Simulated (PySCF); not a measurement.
Isomers of C4H12N2Si2, mass 144.054 u with the commonest isotopes. The calculation used PBE0/pcSseg-1 in PySCF (dipole) on a GFN2-xTB geometry, gas phase. One conformer each, none proved a minimum here; rigid rotors.

Question: Order these by rotational constant C, largest first.
A. `[CH2:1]=[CH:2][Si@@H:3]1[N:4]([CH3:5])[CH2:6][Si@@H:7]1[NH2:8]` with C1–C2–Si3–N4 -153°, C6–Si7–N8–H -58° and 81°, C2–Si3–N4–C5 64°, Si3–N4–C6–Si7 9°, N4–C6–Si7–N8 109°, C2–Si3–Si7–C6 111°
B. `[CH3:1][N:2]([CH3:3])[Si@@:4]([CH3:5])([SiH3:6])[C:7]#[N:8]` with C1–N2–Si4–C5 -169°
C. `[N:1]#[C:2][SiH2:3][CH2:4][NH:5][CH2:6][CH2:7][SiH3:8]` with C2–Si3–C4–N5 73°, Si3–C4–N5–C6 -63°, C4–N5–C6–C7 -179°, N5–C6–C7–Si8 176°
D. `[CH3:1][SiH2:2][NH:3][CH2:4][CH2:5][SiH2:6][C:7]#[N:8]` with C1–Si2–N3–C4 -170°, Si2–N3–C4–C5 -38°, N3–C4–C5–Si6 -177°, C4–C5–Si6–C7 179°
E. `[CH3:1][Si:2]([CH3:3])([CH2:4][C:5]#[N:6])[SiH2:7][NH2:8]` with C1–Si2–C4–C5 69°, C1–Si2–Si7–N8 -117°, Si2–Si7–N8–H -175° and 47°

Answer: B (935.8 MHz), E (846.4 MHz), A (768.7 MHz), C (518.3 MHz), D (417.6 MHz).

Question: Order these by out-of-plane moment Σ m c² = (Ia + Ib − Ic)/2, smallest first.
A. `[N:1]#[C:2][SiH2:3][CH2:4][NH:5][CH2:6][CH2:7][SiH3:8]` with C2–Si3–C4–N5 73°, Si3–C4–N5–C6 -63°, C4–N5–C6–C7 -179°, N5–C6–C7–Si8 176°
B. `[CH2:1]=[CH:2][Si@@H:3]1[N:4]([CH3:5])[CH2:6][Si@@H:7]1[NH2:8]` with C1–C2–Si3–N4 -153°, C6–Si7–N8–H -58° and 81°, C2–Si3–N4–C5 64°, Si3–N4–C6–Si7 9°, N4–C6–Si7–N8 109°, C2–Si3–Si7–C6 111°
C. `[CH3:1][N:2]([CH3:3])[Si@@:4]([CH3:5])([SiH3:6])[C:7]#[N:8]` with C1–N2–Si4–C5 -169°
D. `[CH3:1][SiH2:2][NH:3][CH2:4][CH2:5][SiH2:6][C:7]#[N:8]` with C1–Si2–N3–C4 -170°, Si2–N3–C4–C5 -38°, N3–C4–C5–Si6 -177°, C4–C5–Si6–C7 179°
E. `[CH3:1][Si:2]([CH3:3])([CH2:4][C:5]#[N:6])[SiH2:7][NH2:8]` with C1–Si2–C4–C5 69°, C1–Si2–Si7–N8 -117°, Si2–Si7–N8–H -175° and 47°

Answer: D (14.91 u·Å²), A (24.22 u·Å²), B (44.30 u·Å²), E (89.79 u·Å²), C (141.54 u·Å²).

Question: Order these by dipole moment, smallest first.
A. `[N:1]#[C:2][SiH2:3][CH2:4][NH:5][CH2:6][CH2:7][SiH3:8]` with C2–Si3–C4–N5 73°, Si3–C4–N5–C6 -63°, C4–N5–C6–C7 -179°, N5–C6–C7–Si8 176°
B. `[CH3:1][Si:2]([CH3:3])([CH2:4][C:5]#[N:6])[SiH2:7][NH2:8]` with C1–Si2–C4–C5 69°, C1–Si2–Si7–N8 -117°, Si2–Si7–N8–H -175° and 47°
C. `[CH2:1]=[CH:2][Si@@H:3]1[N:4]([CH3:5])[CH2:6][Si@@H:7]1[NH2:8]` with C1–C2–Si3–N4 -153°, C6–Si7–N8–H -58° and 81°, C2–Si3–N4–C5 64°, Si3–N4–C6–Si7 9°, N4–C6–Si7–N8 109°, C2–Si3–Si7–C6 111°
D. `[CH3:1][SiH2:2][NH:3][CH2:4][CH2:5][SiH2:6][C:7]#[N:8]` with C1–Si2–N3–C4 -170°, Si2–N3–C4–C5 -38°, N3–C4–C5–Si6 -177°, C4–C5–Si6–C7 179°
E. `[CH3:1][N:2]([CH3:3])[Si@@:4]([CH3:5])([SiH3:6])[C:7]#[N:8]` with C1–N2–Si4–C5 -169°

Answer: C (1.46 D), B (3.26 D), A (3.88 D), E (4.10 D), D (4.95 D).

```csv
SMILES,point group,Ia (u·Å²),Ib (u·Å²),Ic (u·Å²),κ,μa (D),μb (D),μc (D)
C[Si](C)(CC#N)[SiH2]N,C1,368.36,408.31,597.08,0.49,3.03,0.49,1.12
C=C[Si@@H]1N(C)C[Si@@H]1N,C1,308.93,437.11,657.43,-0.11,0.33,0.01,1.43
N#C[SiH2]CNCC[SiH3],C1,256.28,767.21,975.05,-0.81,1.01,3.58,1.11
C[SiH2]NCC[SiH2]C#N,C1,140.45,1099.64,1210.26,-0.97,3.39,3.59,0.29
CN(C)[Si@@](C)([SiH3])C#N,C1,382.75,440.38,540.06,0.10,1.40,3.31,1.96
```

Cost: 5 timed runs behind this (PBE0/pcSseg-1 NMR shielding; inputs of 20 atoms) took 40 to 76 s of wall time each (median 72 s), on one thread of various Arm Neoverse processors. The hosts were shared with other jobs.
